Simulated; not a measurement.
Reactions of CH$_{8}$OSi$_{2}$ (`C[SiH2]O[SiH3]`).

Gas-phase electronic energies from the program, PBE0-D4/def2-TZVP geometries. CBS: MP2 limit from def2 TZ/QZ plus the TZ coupled-cluster correction, frozen cores. This one scheme is used for every species. Functionals use def2-TZVPP. For Ga, Mg outer-core shells are correlated without core-valence functions, which leaves a few kJ/mol of doubt a bond. Scalar relativity is left out up to krypton. Each species was taken in one conformer, which may not be the lowest.

```csv
reaction,PBE-D4 (kJ/mol),CCSD/CBS(def2) (kJ/mol),PBE0-D4 (kJ/mol)
`C[SiH2]O[SiH3]` + `[OH][Ga]([OH])[OH]` → `[OH][Ga]([OH])[O][SiH3]` + `C[SiH2]O`,8,8,7
`C[SiH2]O[SiH3]` + `[OH][Mg][OH]` → `[OH][Mg][O][SiH3]` + `C[SiH2]O`,-16,-17,-16
`C[SiH2]O[SiH3]` + `NB(O)Cl` → `NB(Cl)O[SiH3]` + `C[SiH2]O`,24,26,26
`C[SiH2]O[SiH3]` + `O[SiH3]` → `O[SiH2][SiH2]O[SiH3]` + CH₄,-3,18,4
`C[SiH2]O[SiH3]` + NH₃ → `N[SiH2]O[SiH3]` + CH₄,-61,-66,-62
`C[SiH2]O[SiH3]` + `C[SiH2]F` → `C[SiH2]C[SiH2]F` + `O[SiH3]`,94,111,98
`C[SiH2]O[SiH3]` + `[OH][MgH]` → `[MgH][O][SiH3]` + `C[SiH2]O`,-17,-15,-16
`C[SiH2]O[SiH3]` + `[CH3][AlH][OH]` → `[CH3][AlH][O][SiH2]C` + `O[SiH3]`,-1,-1,-2
`C[SiH2]O[SiH3]` + `C=COC` → `C=C[SiH](C)O[SiH3]` + CH₃OH,-37,-51,-42
`C[SiH2]O[SiH3]` → `C[SiH2][SiH2]O`,93,126,103
```

Question: Give the CCSD(T)/CBS values in the same order. (An estimate is asked.)

Answer: The calculation gave: 7, -18, 25, 15, -65, 107, -16, -1, -50, 122 kJ/mol.

Largest T1 diagnostic: 0.014, for `[OH][Ga]([OH])[OH]`.

Wall-clock times of runs on species here (4 to 16 atoms): PBE-D4/def2-TZVPP single point (23 runs), 0.3 to 7 s each on 2 to 4 threads, plus one NVIDIA H100 GPU for one of the runs; PBE0-D4/def2-TZVP vibrational analysis (20 runs), 1.7 s to 7.6 min each on 2 to 4 threads, plus one NVIDIA H100 GPU for one of the runs. They ran on various AMD EPYC and Arm Neoverse processors (where recorded). Some hosts and some GPUs were shared with other jobs. The program was a development build.
